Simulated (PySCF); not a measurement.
ClHOSe, SMILES O[Se]Cl. Heavy atoms are numbered as in [Se:1]([Cl:2])[OH:3]. Hydrogens are named by the atom that carries them.

Geometry: TPSSh-D3(BJ)/def2-TZVP. One conformer was computed; it need not be the lowest.

All values below come from PySCF with r2SCAN/def2-TZVPD.

Mulliken values depend strongly on the basis, most of all with diffuse functions as here. ESP charges are fitted to the potential on shells at 1.4 to 2.0 van der Waals radii. Atomic charges (e), one atom of each kind:

```json
[
 {"atom": "Se1", "Mulliken": "0.25", "ESP fit": "0.14", "meta-Löwdin": "0.48", "IAO": "0.50"},
 {"atom": "Cl2", "Mulliken": "-0.20", "ESP fit": "-0.12", "meta-Löwdin": "-0.22", "IAO": "-0.23"},
 {"atom": "O3 (OH)", "Mulliken": "-0.42", "ESP fit": "-0.38", "meta-Löwdin": "-0.61", "IAO": "-0.65"},
 {"atom": "H on O3", "Mulliken": "0.36", "ESP fit": "0.35", "meta-Löwdin": "0.35", "IAO": "0.38"}
]
```
